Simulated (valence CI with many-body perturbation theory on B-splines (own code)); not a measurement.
## E1 line list for Ts83+

Level of theory: valence CI with perturbative core correlation (CI+MBPT): six valence electrons over a frozen Dirac-Fock core [Ar] 3d10, radial functions for each j: 9 s, 9 p, 8 d, 6 f, 3 g, 1 h, with the one-electron correlation potential Σ1 (screened to all orders), the two-electron term Σ2, the three-electron term Σ3, Breit, model QED; selected single and double excitations, second order for the rest, scaled by the run's own slope (own B-spline code, finite nucleus).

No measured spectrum was set against this ion. As an estimate, large intervals hold to a few tenths of a per cent, small ones and those within an open d or f shell to about a per cent. Among the levels kept, up to 760 cm⁻¹ of a level comes from second order outside the variational space, and about a tenth of that is noise between levels of different J, which matters for small intervals. The start configuration was taken from a lighter ion of the sequence.

Lines 1 to 50 of 158 in falling wavelength, among levels below 1343.3 eV, chosen from the strongest by gf and those to the six lowest levels. Wavelengths and rates use the calculated energies. Electric multipoles are in the length gauge with retardation, E1 and E2 with the static RPA response of the core. Weak lines are less certain than strong ones. Lines between different terms over intervals too small for the method are left out, as are lines whose strength nearly cancels. The highest levels of a list are the least certain.

Levels are named by their leading jj configuration (3d3/2^4 stands for four electrons in 3d with j = 3/2), which in mixed levels can hold well under half, so a name can repeat and another be missing.

| λ vac (Å) | Upper | Lower | A (s⁻¹) | log gf | Branch % |
| --- | --- | --- | --- | --- | --- |
| 157.5 | (4s^2 4p1/2^2 4d3/2^2) J=2 | (4s^2 4p1/2^2 4p3/2 4d5/2) J=1 | 3.26e+06 | -4.22 | 0.0 |
| 143.3 | (4s^2 4p1/2^2 4d3/2^2) J=2 | (4s^2 4p1/2^2 4p3/2 4d5/2) J=3 | 3.33e+06 | -4.29 | 0.0 |
| 97.85 | (4s^2 4p1/2^2 4d3/2 4f5/2) J=3 | (4s^2 4p1/2^2 4d5/2^2) J=4 | 1.20e+07 | -3.92 | 0.0 |
| 66.39 | (4s^2 4p1/2^2 4d3/2 4f7/2) J=4 | (4s^2 4p1/2^2 4d5/2^2) J=4 | 3.04e+07 | -3.74 | 0.0 |
| 66.09 | (4s^2 4p1/2^2 4d3/2 4f7/2) J=3 | (4s^2 4p1/2^2 4d5/2^2) J=2 | 1.39e+07 | -4.19 | 0.0 |
| 64.33 | (4s^2 4p1/2^2 4d3/2 4f7/2) J=3 | (4s^2 4p1/2^2 4d5/2^2) J=4 | 8.39e+07 | -3.44 | 0.0 |
| 63.58 | (4s^2 4p1/2^2 4d3/2 4f7/2) J=2 | (4s^2 4p1/2^2 4d5/2^2) J=2 | 2.67e+07 | -4.09 | 0.0 |
| 53.66 | (4s^2 4p1/2^2 4d3/2 4f5/2) J=2 | (4s^2 4p1/2^2 4p3/2 4f7/2) J=2 | 4.65e+07 | -4.00 | 0.0 |
| 52.39 | (4s^2 4p1/2^2 4d3/2 4f5/2) J=4 | (4s^2 4p1/2^2 4p3/2 4f7/2) J=4 | 7.54e+07 | -3.55 | 0.1 |
| 51.94 | (4s^2 4p1/2^2 4d3/2 4f5/2) J=4 | (4s^2 4p1/2^2 4p3/2 4f7/2) J=3 | 2.04e+07 | -4.13 | 0.0 |
| 50.62 | (4s^2 4p1/2^2 4d3/2 4f5/2) J=3 | (4s^2 4p1/2^2 4p3/2 4f7/2) J=2 | 4.37e+07 | -3.93 | 0.0 |
| 48.08 | (4s^2 4p1/2^2 4d3/2 4f5/2) J=3 | (4s^2 4p1/2^2 4p3/2 4f7/2) J=4 | 8.78e+08 | -2.67 | 0.0 |
| 47.71 | (4s^2 4p1/2^2 4d3/2 4f5/2) J=3 | (4s^2 4p1/2^2 4p3/2 4f7/2) J=3 | 1.86e+08 | -3.35 | 0.0 |
| 42.33 | (4s^2 4p1/2^2 4d3/2 4f5/2) J=4 | (4s^2 4p1/2^2 4p3/2 4f5/2) J=4 | 1.47e+10 | -1.45 | 12.0 |
| 40.86 | (4s^2 4p1/2^2 4d3/2 4d5/2) J=3 | (4s^2 4p1/2^2 4p3/2 4d5/2) J=3 | 9.32e+09 | -1.79 | 0.5 |
| 40.79 | (4s^2 4p1/2^2 4d3/2 4d5/2) J=2 | (4s^2 4p1/2^2 4p3/2 4d5/2) J=1 | 1.75e+10 | -1.66 | 0.7 |
| 40.56 | (4s^2 4p1/2^2 4d3/2 4d5/2) J=4 | (4s^2 4p1/2^2 4p3/2 4d5/2) J=3 | 6.64e+09 | -1.83 | 1.1 |
| 39.98 | (4s^2 4p1/2^2 4d3/2 4f5/2) J=2 | (4s^2 4p1/2^2 4p3/2 4f5/2) J=1 | 3.65e+10 | -1.36 | 2.4 |
| 39.97 | (4s^2 4p1/2^2 4d3/2 4d5/2) J=1 | (4s^2 4p1/2^2 4p3/2 4d5/2) J=1 | 2.05e+10 | -1.83 | 0.7 |
| 39.92 | (4s^2 4p1/2^2 4p3/2 4d3/2) J=1 | (4s^2 4p1/2^2 4p3/2^2) J=0 | 4.37e+10 | -1.50 | 30.5 |
| 39.87 | (4s^2 4p1/2^2 4d3/2 4f7/2) J=3 | (4s^2 4p1/2^2 4p3/2 4f7/2) J=2 | 5.10e+10 | -1.07 | 5.3 |
| 39.84 | (4s^2 4p1/2^2 4d3/2 4f5/2) J=4 | (4s^2 4p1/2^2 4p3/2 4f5/2) J=3 | 1.42e+10 | -1.52 | 11.6 |
| 39.77 | (4s^2 4p1/2^2 4d3/2 4d5/2) J=2 | (4s^2 4p1/2^2 4p3/2 4d5/2) J=3 | 3.10e+10 | -1.43 | 1.3 |
| 39.61 | (4s^2 4p1/2^2 4d3/2 4f5/2) J=2 | (4s^2 4p1/2^2 4p3/2 4f5/2) J=2 | 3.07e+07 | -4.44 | 0.0 |
| 39.47 | (4s^2 4p1/2^2 4d3/2 4f5/2) J=3 | (4s^2 4p1/2^2 4p3/2 4f5/2) J=4 | 2.93e+10 | -1.32 | 0.8 |
| 39.00 | (4s^2 4p1/2^2 4d3/2 4f7/2) J=4 | (4s^2 4p1/2^2 4p3/2 4f7/2) J=4 | 2.36e+10 | -1.31 | 2.5 |
| 39.00 | (4s^2 4p1/2^2 4d3/2^2) J=2 | (4s^2 4p1/2^2 4p3/2 4d3/2) J=3 | 4.67e+10 | -1.27 | 27.7 |
| 38.97 | (4s^2 4p1/2^2 4d3/2^2) J=2 | (4s^2 4p1/2^2 4p3/2 4d3/2) J=1 | 5.59e+10 | -1.20 | 33.1 |
| 38.95 | (4s^2 4p1/2^2 4d3/2 4f7/2) J=2 | (4s^2 4p1/2^2 4p3/2 4f7/2) J=2 | 3.09e+10 | -1.45 | 3.0 |
| 38.92 | (4s^2 4p1/2^2 4d3/2 4f5/2) J=2 | (4s^2 4p1/2^2 4p3/2 4f5/2) J=3 | 3.06e+10 | -1.46 | 2.0 |
| 38.79 | (4s^2 4p1/2^2 4p3/2 4d3/2) J=2 | (4s^2 4p1/2^2 4p3/2^2) J=2 | 6.17e+10 | -1.16 | 100.0 |
| 38.75 | (4s^2 4p1/2^2 4d3/2 4f7/2) J=4 | (4s^2 4p1/2^2 4p3/2 4f7/2) J=3 | 4.90e+10 | -1.00 | 5.2 |
| 38.67 | (4s^2 4p1/2^2 4d3/2 4f7/2) J=4 | (4s^2 4p1/2^2 4p3/2 4f7/2) J=5 | 3.14e+10 | -1.20 | 3.4 |
| 38.54 | (4s^2 4p1/2^2 4d3/2 4d5/2) J=3 | (4s^2 4p1/2^2 4p3/2 4d5/2) J=2 | 3.81e+10 | -1.23 | 2.2 |
| 38.28 | (4s^2 4p1/2^2 4d3/2 4f7/2) J=3 | (4s^2 4p1/2^2 4p3/2 4f7/2) J=4 | 4.60e+10 | -1.15 | 4.7 |
| 38.04 | (4s^2 4p1/2^2 4d3/2 4f7/2) J=3 | (4s^2 4p1/2^2 4p3/2 4f7/2) J=3 | 2.29e+08 | -3.46 | 0.0 |
| 38.03 | (4s^2 4p1/2^2 4d3/2^2) J=2 | (4s^2 4p1/2^2 4p3/2 4d3/2) J=2 | 6.61e+10 | -1.14 | 39.2 |
| 37.93 | (4s^2 4p1/2^2 4d3/2 4f5/2) J=3 | (4s^2 4p1/2^2 4p3/2 4f5/2) J=2 | 4.97e+10 | -1.12 | 1.3 |
| 37.85 | (4s^2 4p1/2^2 4p3/2 4d3/2) J=1 | (4s^2 4p1/2^2 4p3/2^2) J=2 | 9.97e+10 | -1.19 | 69.5 |
| 37.85 | (4s^2 4p1/2^2 4d3/2 4f7/2) J=5 | (4s^2 4p1/2^2 4p3/2 4f7/2) J=4 | 4.37e+10 | -0.99 | 5.1 |
| 37.83 | (4s^2 4p1/2^2 4p3/2 4d3/2) J=3 | (4s^2 4p1/2^2 4p3/2^2) J=2 | 2.26e+10 | -1.47 | 100.0 |
| 37.79 | (4s^2 4p1/2^2 4p3/2 4f5/2) J=2 | (4s^2 4p1/2^2 4p3/2 4d5/2) J=1 | 1.17e+10 | -1.90 | 0.4 |
| 37.57 | (4s^2 4p1/2^2 4d3/2 4d5/2) J=2 | (4s^2 4p1/2^2 4p3/2 4d5/2) J=2 | 2.97e+09 | -2.50 | 0.1 |
| 37.54 | (4s^2 4p1/2^2 4d3/2 4f7/2) J=5 | (4s^2 4p1/2^2 4p3/2 4f7/2) J=5 | 7.38e+10 | -0.77 | 8.6 |
| 37.53 | (4s^2 4p1/2^2 4p3/2 4f5/2) J=3 | (4s^2 4p1/2^2 4p3/2 4d5/2) J=3 | 2.98e+10 | -1.36 | 0.9 |
| 37.46 | (4s^2 4p1/2^2 4d3/2 4f5/2) J=2 | (4s^2 4p1/2^2 4d3/2 4d5/2) J=1 | 6.33e+09 | -2.18 | 0.4 |
| 37.45 | (4s^2 4p1/2^2 4p3/2 4f5/2) J=1 | (4s^2 4p1/2^2 4p3/2 4d5/2) J=1 | 1.66e+10 | -1.98 | 0.7 |
| 37.37 | (4s^2 4p1/2^2 4d3/2 4d5/2) J=3 | (4s^2 4p1/2^2 4p3/2 4d5/2) J=4 | 3.57e+10 | -1.28 | 2.1 |
| 37.30 | (4s^2 4p1/2^2 4d3/2 4f5/2) J=3 | (4s^2 4p1/2^2 4p3/2 4f5/2) J=3 | 3.84e+10 | -1.25 | 1.0 |
| 37.20 | (4s^2 4p1/2^2 4d3/2 4f7/2) J=2 | (4s^2 4p1/2^2 4p3/2 4f7/2) J=3 | 5.68e+10 | -1.23 | 5.4 |

Question: How does gf follow from A for the line at 37.20 Å?

Answer: gf = 1.4992 × (2J+1)_upper × A / σ², with σ = 2688321 cm⁻¹ and 2J+1 = 5: gf = 0.0589.

Time and hardware: the calculation behind this took 15 min (wall time) on one thread of Intel Xeon at 2.3 GHz. The host was shared, so the time is rough.
